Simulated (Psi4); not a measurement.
Cl₄SW (SMILES [S]=[W]([Cl])([Cl])([Cl])[Cl]), singlet, at a GFN2-xTB geometry (such geometries of metal compounds can be far from the true shape) (core potentials on W).

Here is a job for Psi4.
```
memory 2 GB

molecule {
0 1
W     0.05136557   -0.02213398    0.05443562
S     1.49823173   -0.64560426    1.58777894
Cl   -1.46040727    0.62930529   -1.54769376
Cl    0.27309176    2.15259903    0.49173666
Cl    1.19778788   -0.92365033   -1.63163749
Cl   -1.64416414   -1.15427854    0.95625937
}

set {
  basis def2-tzvpp
}

energy('b3lyp')
print_variables()
```

Problem. What number of basis functions does B3LYP/def2-TZVPP (Psi4 1.11) give?

Solution. 266

Problem. Give the total energy at the level B3LYP/def2-TZVPP.

Solution. -2306.4668 Eh

Problem. Estimate the dipole moment that B3LYP/def2-TZVPP returns for this input.

Solution. 0.80 D

Problem. What is the computed nuclear repulsion energy (B3LYP/def2-TZVPP)?

Solution. 711.4234 Eh
